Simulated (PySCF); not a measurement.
MgMe(OMe), C₂H₆MgO.
Structure used (PBE0-D3(BJ)/def2-SVP), in Å, numbered top down from 1:
```xyz
10
C2H6MgO angstrom
Mg     0.0079   -0.1899    0.5772
C      0.0514   -0.8359    2.5563
H     -0.8562   -0.5345    3.1059
H      0.9145   -0.4194    3.1025
H      0.1228   -1.9344    2.6263
O     -0.0245    0.3780   -1.1069
C     -0.0486    0.7889   -2.4138
H     -1.0029    1.2875   -2.6813
H      0.0758   -0.0543   -3.1241
H      0.7596    1.5140   -2.6421
```

Level of theory: TDDFT PBE0/def2-SVPD, vertical, gas phase, core orbitals frozen in the response in PySCF.

Broadening: Gaussians 0.3 eV wide at half height, area fixed by f = 4.319×10⁻⁹ ∫ε dν̃. The width is an assumption, not a result. The curve ends short of the highest state used, and states not computed would add to its high-energy end.

(E (eV), ε (L mol⁻¹ cm⁻¹)): (4.55, 5), (4.60, 19), (4.64, 49), (4.68, 114), (4.72, 240), (4.76, 460), (4.80, 799), (4.85, 1385), (4.89, 1926), (4.93, 2427), (4.97, 2770), (5.01, 2866), (5.06, 2603), (5.10, 2157), (5.14, 1621), (5.18, 1106), (5.22, 692), (5.27, 376), (5.31, 305), (5.35, 438), (5.39, 863), (5.43, 1731), (5.48, 3705), (5.52, 6119), (5.56, 9162), (5.60, 12432), (5.64, 15289), (5.68, 17040), (5.73, 16998), (5.77, 15197)

Question: Where are the band maxima, and which computed states make them?

Answer: 248 nm (5.00 eV), ε about 2900, made up of S1 (50%) and S2 (50%); 217 nm (5.70 eV), ε about 17000, made up of S3 (100%) (ε in L mol⁻¹ cm⁻¹; maxima over ε = 5, shares over 10%). The states used: S1 5.00 eV (f 0.016); S2 5.00 eV (f 0.016); S3 5.70 eV (f 0.193); S4 5.93 eV (f 0.0006); S5 5.94 eV (f 0.0010); S6 5.95 eV (f 0.0000); S7 6.31 eV (f 0.169); S8 6.37 eV (f 0.078); S9 6.37 eV (f 0.079).

Question: On this curve, what absorbance would a 10⁻⁵ mol/L sample give at 222 nm over a 1 cm path?

Answer: 222 nm is 5.585 eV, where ε is about 11000 L mol⁻¹ cm⁻¹, so A = ε c l ≈ 0.11 (Beer–Lambert, with the gas-phase spectrum and the assumed width).

Question: What would ε be at 5.70 eV, the highest of these maxima, with half the width (0.15 eV)?

Answer: About 34600 L mol⁻¹ cm⁻¹ against 17300, a factor of about 1.99; a lone state at its own centre would give exactly 2.

Question: Coming from long wavelengths, where does ε first pass 100 L mol⁻¹ cm⁻¹?

Answer: At about 265 nm (4.67 eV), 0.33 eV below S1.

Cost: the TDDFT PBE0/def2-SVPD run behind this (10 atoms in its input) needed 15 s of wall time on one thread (processor not recorded).
